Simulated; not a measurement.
A set of 12 reactions (atomization), with CCSD(T)/CBS values in kJ/mol:

```csv
reaction,ΔE
`F/C=[CH]\[GeH2][F]` → 2 C• + 2 F• + Ge• + 4 H•,3331.6
`C=C=C=[N][AlH2]` → Al• + 3 C• + 4 H• + N•,3548.6
`Cl[SiH2][O][GeH3]` → Cl• + Ge• + 5 H• + O• + Si•,2835.8
`[CH2][SiH3]`• → C• + 5 H• + Si•,2177.6
`OB1N[SiH2]1` → B• + 4 H• + N• + O• + Si•,2934.2
`N[SiH]([SeH])Br` → Br• + 4 H• + N• + Se• + Si•,2489.7
`NC[TeH]` → C• + 5 H• + N• + Te•,2537.3
`C[O][In]([NH2])[F]` → C• + F• + 5 H• + In• + N• + O•,3406.6
`[SiH3][SiH2][GeH3]` → Ge• + 8 H• + 2 Si•,3041.5
`OC[SiH2]Cl` → C• + Cl• + 5 H• + O• + Si•,3085.4
`[OH][Cd][OH]` → Cd (atom) + 2 H• + 2 O•,1389.9
`C[SiH]1[SiH2][Se]1` → C• + 6 H• + Se• + 2 Si•,3290.2
```

Gas-phase electronic energies from the program, PBE0-D4/def2-TZVP geometries. CCSD(T)/CBS adds triple-zeta CCSD(T) − MP2 to the extrapolated MP2 energy (def2 sets, frozen cores). This one scheme is used for every species, atoms too. DFT in def2-TZVPP. B3LYP here is the variant with VWN-RPA as its local correlation; programs differ in this. Open shells (•) are unrestricted, without spin–orbit coupling. Spin–orbit coupling would lower the free atoms: a little for Al, B, C, Cl, F, O, Si; clearly for Br, Ge, Se; strongly for In, Te. def2 core potentials past Kr. For Br, Cd, Ge, In, Se, Te outer-core shells are correlated without core-valence functions, so the limit isn't a true one: a few kJ/mol of doubt a bond, and 10 to 20 or more in all where bonds break to atoms. Scalar relativity is left out up to krypton. Each species was taken in one conformer, which may not be the lowest.

Give the mean, mean absolute and largest difference (level minus CCSD(T)/CBS, kJ/mol) for: PBE-D4, r2SCAN-D4, PBE0-D4, r2SCAN, PBE0, B3LYP, HF/def2-TZVPP, SCS-MP2/def2-TZVPP, CCSD/def2-TZVPP, CCSD(T)/def2-TZVPP, HF/def2-QZVPP, SCS-MP2/def2-QZVPP, MP2/CBS(def2), CCSD/CBS(def2). (Best estimate.)

The program gave:
| level | mean | mean absolute | largest |
| --- | --- | --- | --- |
| PBE-D4 | 30.7 | 50.6 | 165.9 |
| r2SCAN-D4 | -1.1 | 18.3 | 51.6 |
| PBE0-D4 | -22.0 | 31.6 | -69.3 |
| r2SCAN | -5.0 | 19.1 | 47.7 |
| PBE0 | -36.3 | 42.7 | -87.6 |
| B3LYP | -42.0 | 46.5 | -79.6 |
| HF/def2-TZVPP | -826.1 | 826.1 | -1148.5 |
| SCS-MP2/def2-TZVPP | -53.8 | 53.8 | -80.6 |
| CCSD/def2-TZVPP | -128.9 | 128.9 | -185.3 |
| CCSD(T)/def2-TZVPP | -84.2 | 84.2 | -120.1 |
| HF/def2-QZVPP | -820.3 | 820.3 | -1137.8 |
| SCS-MP2/def2-QZVPP | 2.7 | 14.8 | 34.9 |
| MP2/CBS(def2) | 35.0 | 48.8 | 93.3 |
| CCSD/CBS(def2) | -44.6 | 44.6 | -79.5 |

The largest T1 diagnostic in the set is 0.018, for Al• (customary mark 0.045).

CCSD(T)/CBS is a level of theory with its own doubt, and the functionals carry their triple-zeta basis error, so these figures describe this set and don't rank the functionals.

Wall times of runs on species here (5 to 11 atoms): PBE-D4/def2-TZVPP single point (12 runs), 0.5 to 5 s each on 2 to 4 threads; PBE0-D4/def2-TZVPP single point (12 runs), 0.5 to 7.5 s each on 2 to 4 threads; r2SCAN-D4/def2-TZVPP single point (12 runs), 0.9 to 10 s each on 2 to 4 threads; PBE0-D4/def2-TZVP relaxation (12 runs), 9.5 s to 5.7 min each on 2 to 4 threads, plus one NVIDIA H100 GPU for one of the runs; CCSD(T)/def2-TZVPP single point (12 runs), 6 s to 3.3 min each on 2 to 4 threads, plus one NVIDIA H100 GPU for 2 of the runs; PBE0-D4/def2-TZVP vibrational analysis (10 runs), 11 s to 7.6 min each on 2 to 4 threads, plus one NVIDIA H100 GPU for one of the runs. They ran on various AMD EPYC and Arm Neoverse processors (where recorded). Some hosts and some GPUs were shared, so the times are rough. The program was a development build.
